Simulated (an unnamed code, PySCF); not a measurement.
H₈Si₃, triplet, at the geometry of the source list (a higher spin typed on purpose: for a closed-shell molecule this is an excited state). Base run: CASSCF(6,7)/STO-3G (PySCF).

Input for PySCF:
```python
from pyscf import gto, scf, mcscf
import numpy

mol = gto.Mole()
mol.atom = '''
    Si    1.833500    0.720000   -0.049000
    Si    0.185500   -0.907000   -0.108300
    Si   -1.963200   -0.067900    0.126100
    H     3.204600    0.219700   -0.173400
    H     1.646100    1.690200   -1.130100
    H     1.779100    1.473300    1.206700
    H     0.439700   -1.922700    0.928600
    H     0.284200   -1.686500   -1.355300
    H    -2.263200    0.904500   -0.928600
    H    -2.112100    0.643300    1.398400
    H    -3.034200   -1.067100    0.084900
'''
mol.basis = 'sto-3g'
mol.charge = 0
mol.spin = 2
mol.verbose = 4
mol.build()

mf = scf.ROHF(mol)
mf.kernel()
mc = mcscf.CASSCF(mf, 7, 6)
mc.fix_spin_(ss=2.0)
mc.kernel()
occ = numpy.linalg.eigvalsh(mc.fcisolver.make_rdm1(mc.ci, mc.ncas, mc.nelecas))[::-1]
ss = mc.fcisolver.spin_square(mc.ci, mc.ncas, mc.nelecas)[0]
print('natural occupations', occ.round(4), ' <S^2>', round(ss, 4))
```

Programs used: unnamed code, PySCF; a row that names a program was run with it.

Variants of this job, named by their change:

| change | ΔE vs base (kcal/mol) | natural occupations | <S^2> of the state |
|---|---|---|---|
| base | 0.000 | 1.97 1.87 1.10 0.89 0.12 0.03 0.00 | 2.00 |
| active space = 6 electrons, 5 orbitals | 12.74 | 2.00 1.88 1.10 0.90 0.12 | 2.00 |
| state_average = 2 states | 0.410 | - | - |
| solver = newton | 1.02 | 1.98 1.87 1.10 0.89 0.12 0.02 0.01 | 2.00 |
| orbitals = fixed (CASCI); correction = SC-NEVPT2 | … | 2.00 1.91 1.08 0.92 0.09 0.00 0.00 | 2.00 |
| orbitals = fixed (CASCI) | … | 2.00 1.91 1.08 0.92 0.09 0.00 0.00 | 2.00 |
| code = unnamed | 0.013 | - | - |
| active space = 8 electrons, 6 orbitals | 12.15 | 2.00 2.00 1.89 1.10 0.90 0.12 | 2.00 |
| fix_spin_ = off | 0.000 | 1.97 1.87 1.10 0.89 0.12 0.03 0.00 | 2.00 |
| correction = SC-NEVPT2 | … | 1.97 1.87 1.10 0.89 0.12 0.03 0.00 | 2.00 |
| conv_tol = 1e-5 | 0.001 | 1.97 1.87 1.10 0.89 0.12 0.03 0.00 | 2.00 |

Problem. Some entries are withheld; supply them.

Solution. 
- orbitals = fixed (CASCI); correction = SC-NEVPT2, ΔE vs base (kcal/mol): -57.60
- orbitals = fixed (CASCI), ΔE vs base (kcal/mol): 17.30
- correction = SC-NEVPT2, ΔE vs base (kcal/mol): -60.55

Active orbitals are taken around the Fermi level unless the row says otherwise; CASSCF can end in different local minima, and two programs can end on different orbitals. State-averaged rows give the lowest state.

Open shells are given as the SCF converged; they aren't shown to be the lowest states, and a large step between rows can be another state.
